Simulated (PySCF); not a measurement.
Compound: Cu(CNMe)(CF3), C₃H₃CuF₃N (singlet state).
Geometry (PBE0-D3(BJ)/def2-SVP, Å), atoms numbered from 1 in this order:
```
atom  x, y, z in Å
Cu1    0.0131   -0.0224   -1.2804
C2     0.0046   -0.0367    0.5652
N3    -0.0009   -0.0346    1.7292
C4    -0.0080   -0.0265    3.1358
H5    -0.9159    0.4750    3.5000
H6     0.8756    0.5104    3.5088
H7     0.0085   -1.0587    3.5138
C8     0.0261    0.0144   -3.2448
F9    -1.0593   -0.5634   -3.8284
F10    1.0921   -0.6176   -3.8072
F11    0.0623    1.2746   -3.7611
```

Method: TDDFT wB97X-D/def2-SVPD, vertical, gas phase, core orbitals frozen in the response (PySCF 2.14.0, density-fitted response routines).

Transition dipole moments from the ground state, in atomic units and in the frame of the coordinates above (overall signs are arbitrary), for the states with f of 0.002 or more among the lowest 15:

| state | E (hartree) | μx | μy | μz |
| --- | --- | --- | --- | --- |
| S1 | 0.1571 | 0.613 | 0.075 | 0.004 |
| S2 | 0.1572 | -0.075 | 0.613 | 0.011 |
| S8 | 0.1986 | 0.052 | -0.212 | 0.000 |
| S9 | 0.1986 | -0.214 | -0.052 | -0.001 |
| S12 | 0.2205 | 0.003 | -0.006 | -0.898 |
| S13 | 0.2499 | -0.008 | -0.013 | 1.257 |
| S14 | 0.2610 | 0.776 | 0.199 | -0.009 |
| S15 | 0.2611 | -0.199 | 0.776 | -0.040 |

(1) What oscillator strength does each state have?

(2) Which bond between heavy atoms lies closest to the direction of the S13 transition dipole?

(3) What angle do the transition dipoles of S12 and S13 make?

(4) How is the summed strength of these states shared among x, y and z?

(5) What peak molar absorption coefficient would the strongest computed level give as a lone Gaussian band 0.4 eV wide at half height?

## Answers

(1) f = (2/3) ΔE |μ|² with ΔE in hartree (27.2114 eV).

```csv
state,|μ|² (au),|μ| (D),f
S1,0.382,1.57,0.040
S2,0.381,1.57,0.040
S8,0.048,0.55,0.006
S9,0.049,0.56,0.006
S12,0.806,2.28,0.118
S13,1.581,3.20,0.263
S14,0.642,2.04,0.112
S15,0.643,2.04,0.112
```

(2) Cu1–C2, Cu1–C8, C2–N3 and N3–C4, at 0° from it; next C8–F9 and C8–F10 at 65°.

(3) |cos θ| = |μa·μb| / (|μa| |μb|) = 1.00, so θ ≈ 1° (taken between 0 and 90°, since the signs are arbitrary).

(4) (2/3) Σ ΔE μα² gives 0.158 for x, 0.158 for y and 0.382 for z, 0.698 in all.

(5) ε(max) = 2.175×10⁸ f / FWHM, with the width in cm⁻¹. S13: 2.175×10⁸ × 0.2633 / 3226 ≈ 18000 L mol⁻¹ cm⁻¹.

S1/S2, S8/S9 and S14/S15 coincide within about 0.01 eV; within a degenerate level the directions of the single components are arbitrary.

On one thread, Arm Neoverse V1 (aarch64), on a shared host, this took 70 s (grids of density and orbitals included) and 0.96 GiB of memory at its peak.
